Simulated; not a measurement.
The nitrogen ion N3+, configuration [He] 2s2.

Method: non-relativistic Kohn-Sham, MS2 meta-GGA, spin-unpolarised, spherical densities, point nucleus; meta-GGA in the generalised Kohn-Sham scheme; computed with a radial shooting solver on a logarithmic mesh with Libxc functionals.

Energy parts (hartree):
part                      energy
total                  -51.21142
kinetic                 51.11814
electron-nucleus      -111.51885
Hartree                 14.45399
exchange-correlation    -5.26471

Orbitals (lengths in bohr, moments of r in powers of bohr; <r^-3> diverges for s and p1/2):
orbital,occ.,eigenvalue (hartree),<r^4>,<r^-3>,<r>
1s,2,-16.68008,0.01295,-,0.2283
2s,2,-2.52367,3.522,-,1.106

The highest occupied level is 2s at -68.672 eV. Virial ratio -V/T = 2.00182.

Empty levels of this run are not shown, since the potential may be unsettled where no density lies.

The run behind this took 0.03 s (wall time) on one thread (processor not recorded).
